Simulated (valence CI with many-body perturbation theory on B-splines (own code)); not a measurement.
## Valence orbitals of Ra64+

Level of theory: valence CI with perturbative core correlation (CI+MBPT): six valence electrons over a frozen Dirac-Fock core [Ar], a basis of 7 s, 7 p, 8 d, 6 f, 4 g, 1 h functions for each j, with the one-electron correlation potential Σ1 (screened to all orders), the two-electron term Σ2, the three-electron term Σ3, Breit, model QED; selected single and double excitations, second order for the rest, scaled by the run's own slope (own B-spline code, finite nucleus).

The last digits are not significant, and no measured levels were compared; by estimate large intervals hold to a few tenths of a per cent, small ones and those within an open d or f shell to about a per cent. Core correlation moves these levels by up to 21000 cm⁻¹, and in measured spectra 5 to 20 % of such shifts remained as error; rates that hang on mixing are uncertain with them. Among the levels kept, up to 880 cm⁻¹ of a level comes from second order outside the variational space, and about a tenth of that is noise between levels of different J, which matters for small intervals. The list stops below the first excitations out of the core. Only levels of the ground parity were solved; by the run's estimate the other parity begins above the list, which can be wrong where configurations are misplaced.

These are the spectroscopic orbitals of the CI (the correlating ones are not listed), shaped by the core and the other valence electrons. h is the expectation value of the core's Dirac-Fock operator, without the valence repulsion; Σ1 is computed up to l = 3 at one energy for each symmetry, that of its lowest orbital but kept below the first core excitation, so for empty shells it is not the orbital's own correlation shift; Breit and QED include the response of the core, and the two lowest orbitals of each symmetry also the frequency dependence of Breit exchange, which makes a step in that column.

```csv
Orbital,h (hartree),Σ1 (cm⁻¹),Breit (cm⁻¹),QED (cm⁻¹),⟨r⟩ (bohr)
4s1/2,-185.57,-8756,30505,24149,0.2950
5s1/2,-114.07,-3368,14736,11979,0.4804
6s1/2,-77.158,-1691,8037,6701,0.7132
4p1/2,-181.34,-11205,48416,2600,0.2887
5p1/2,-111.97,-4092,23901,1323,0.4765
6p1/2,-75.968,-2024,13102,750,0.7118
4p3/2,-169.87,-9759,25226,4033,0.3101
5p3/2,-106.35,-3819,12777,2075,0.5029
6p3/2,-72.809,-1936,8107,1186,0.7436
3d3/2,-303.27,-22411,60946,-3611,0.1349
4d3/2,-164.43,-11446,23078,-960,0.2898
5d3/2,-103.68,-4472,11297,-420,0.4888
3d5/2,-296.77,-18969,32959,-307,0.1394
4d5/2,-161.9,-10535,12542,215,0.2953
5d5/2,-102.41,-4040,6128,155,0.4956
4f5/2,-157.02,-28198,4175,-876,0.2609
5f5/2,-100.15,-11065,1852,-415,0.4650
4f7/2,-156.05,-20374,781,-331,0.2635
5f7/2,-99.631,-8015,474,-138,0.4681
5g7/2,-98.253,,374,-133,0.4170
5g9/2,-97.998,,-11.9,5.6,0.4187
```

Among the shells of the start configuration 3d6, Σ1 is largest in size for 3d3/2, where it is 0.034 % of h.

Lowest root of each symmetry, sizes in configuration state functions:

```json
{"J": "0", "Parity": "even", "Roots": "4", "Reference": "26", "Variational": "15264", "Second order": "44439", "Change by selected CI (cm⁻¹)": "-40676", "Change by second order (cm⁻¹)": "-4"}
{"J": "1", "Parity": "even", "Roots": "3", "Reference": "60", "Variational": "30366", "Second order": "117311", "Change by selected CI (cm⁻¹)": "-33633", "Change by second order (cm⁻¹)": "-47"}
{"J": "2", "Parity": "even", "Roots": "6", "Reference": "86", "Variational": "31123", "Second order": "211616", "Change by selected CI (cm⁻¹)": "-35398", "Change by second order (cm⁻¹)": "-413"}
{"J": "3", "Parity": "even", "Roots": "5", "Reference": "88", "Variational": "28741", "Second order": "48115", "Change by selected CI (cm⁻¹)": "-31811", "Change by second order (cm⁻¹)": "-645"}
{"J": "4", "Parity": "even", "Roots": "6", "Reference": "77", "Variational": "30879", "Second order": "46788", "Change by selected CI (cm⁻¹)": "-33340", "Change by second order (cm⁻¹)": "-704"}
{"J": "5", "Parity": "even", "Roots": "2", "Reference": "52", "Variational": "28664", "Second order": "39586", "Change by selected CI (cm⁻¹)": "-32977", "Change by second order (cm⁻¹)": "-569"}
{"J": "6", "Parity": "even", "Roots": "2", "Reference": "31", "Variational": "29070", "Second order": "25766", "Change by selected CI (cm⁻¹)": "-32636", "Change by second order (cm⁻¹)": "-230"}
```

The calculation behind this needed 3.1 min (wall time) on one thread of Intel Xeon at 2.3 GHz. The host was shared, so the time is rough.
